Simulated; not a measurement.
`F[SiH2][CH2][SnH2][F]` + `[SiH3]N[SiH3]` → `F[SiH2]N([SiH3])[SiH3]` + `[CH3][SnH2][F]`  (ligand exchange at the Si–C bond)

Calculated with an electronic-structure code (gas phase, PBE0-D4/def2-TZVP geometries, no zero-point term in ΔE). CCSD(T)/CBS adds triple-zeta CCSD(T) − MP2 to the extrapolated MP2 energy (def2 sets, frozen cores). This one scheme is used for every species. Elements past krypton have def2 core potentials. For Sn outer-core shells are correlated without core-valence functions, which leaves a few kJ/mol of doubt a bond. One conformer a species, not always the lowest.

`F[SiH2][CH2][SnH2][F]`:

```xyz
11

F     1.076    2.733   -0.552
Si    1.013    1.242    0.041
C    -0.579    0.460   -0.515
Sn   -0.790   -1.533    0.205
F     0.844   -1.766    1.216
H     1.065    1.358    1.516
H     2.183    0.510   -0.495
H    -0.620    0.435   -1.608
H    -1.428    1.047   -0.155
H    -0.728   -2.736   -0.998
H    -2.036   -1.749    1.345
```

`[SiH3]N[SiH3]`:

Z-matrix (Å, degrees):
```
Si
N 1 1.726
H 1 1.490 2 112.6
H 1 1.484 2 107.4 3 119.9
H 1 1.489 2 110.9 3 -120.0
Si 2 1.726 1 128.9 3 -109.8
H 2 1.011 1 115.5 3 66.2
H 6 1.490 2 112.6 1 109.8
H 6 1.484 2 107.4 1 -10.1
H 6 1.488 2 110.9 1 -130.1
```

`F[SiH2]N([SiH3])[SiH3]`:

Cartesian coordinates in Å:
```
F 0.362 2.673 -0.409
Si 0.178 1.273 -1.159
N -0.014 -0.009 -0.040
Si 1.329 -1.064 0.313
Si -1.515 -0.250 0.812
H -1.020 1.418 -2.014
H 1.414 1.026 -1.938
H 1.580 -2.016 -0.800
H 2.564 -0.274 0.551
H 0.978 -1.833 1.536
H -1.350 -0.013 2.269
H -2.504 0.711 0.260
H -2.003 -1.641 0.617
```

`[CH3][SnH2][F]`:

Z-matrix (Å, degrees):
```
C
Sn 1 2.124
H 1 1.090 2 109.3
H 1 1.090 2 109.4 3 -119.7
H 1 1.091 2 110.4 3 120.1
F 2 1.932 1 104.3 3 58.4
H 2 1.706 1 114.7 3 171.9
H 2 1.706 1 114.7 3 -55.0
```

```csv
species,MP2/def2-TZVPP energy (Eh)
`F[SiH2][CH2][SnH2][F]`,-743.86503
`[SiH3]N[SiH3]`,-636.95480
`F[SiH2]N([SiH3])[SiH3]`,-1026.43092
`[CH3][SnH2][F]`,-354.41479
```

(1) Work out ΔE.

Largest T1 diagnostic among the species: 0.013.

## Answers

(1) ΔE = (-1026.43092) + (-354.41479) − (-743.86503) − (-636.95480) = -0.02588 Eh = -0.70 eV. CCSD(T)/CBS gives -0.68 eV.

The D4 term adds −0.06 eV with B3LYP and −0.03 eV with PBE0; it sums over pairs of atoms, weighted by their polarisabilities, and B3LYP, whose exchange is more repulsive, gets the larger term.

B3LYP here is the variant with VWN-RPA as its local correlation; programs differ in this.

Wall times of runs on species here (8 to 13 atoms): PBE0-D4/def2-TZVPP single point (4 runs), 2.5 to 6 s each on 2 to 4 threads; CCSD(T)/def2-TZVPP single point (4 runs), 4.4 s to 13 min each on 2 to 4 threads, plus one NVIDIA H100 GPU for 2 of the runs; PBE0-D4/def2-TZVP relaxation (4 runs), 16 s to 2.8 min each on 2 to 4 threads, plus one NVIDIA H100 GPU for one of the runs; PBE0-D4/def2-TZVP vibrational analysis (3 runs), 89 s to 3.6 min each on 2 to 4 threads. They ran on AMD EPYC 7R13 or Arm Neoverse V2 (where recorded). Some hosts and some GPUs were shared with other jobs. The program was a development build.
